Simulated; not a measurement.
Question: Species: the radium ion Ra7+. Configuration: [Hg] 6p1. Method: Dirac Kohn-Sham, LB94 model potential, spin-unpolarised, spherical densities, finite nucleus; open shells fill j = l - 1/2 first; Fermi nuclear charge, rms radius 5.7211 fm; computed with a radial shooting solver on a logarithmic mesh with Libxc functionals.

Spin-orbit splittings of the eigenvalues, e(l+1/2) - e(l-1/2), with zeta = 2 splitting/(2l+1) and mean radii in bohr:

| shell | occ. | splitting (eV) | zeta (eV) | <r> j=l-1/2 | <r> j=l+1/2 |
|---|---|---|---|---|---|
| 2p | 6 | 3098 | 2065 | 0.04909 | 0.05879 |
| 3p | 6 | 704.4 | 469.6 | 0.1477 | 0.1652 |
| 3d | 10 | ? | ? | 0.1428 | 0.1481 |
| 4p | 6 | 178.2 | 118.8 | 0.3429 | 0.3786 |
| 4d | 10 | 33.21 | 13.28 | 0.3776 | 0.3885 |
| 4f | 14 | 8.341 | 2.383 | 0.3834 | 0.3890 |
| 5p | 6 | 40.30 | 26.86 | 0.7624 | 0.8443 |
| 5d | 10 | 5.797 | 2.319 | 0.9631 | 0.9918 |
| 5f | 0 | 0.6515 | 0.1861 | 1.442 | 1.459 |
| 6p | 1 | 8.711 | 5.807 | 1.673 | 1.821 |

Estimate the 3d splitting.

Answer: 146.3 eV (zeta = 58.52 eV).

The run behind this needed 0.29 s of wall time on one thread (processor not recorded).
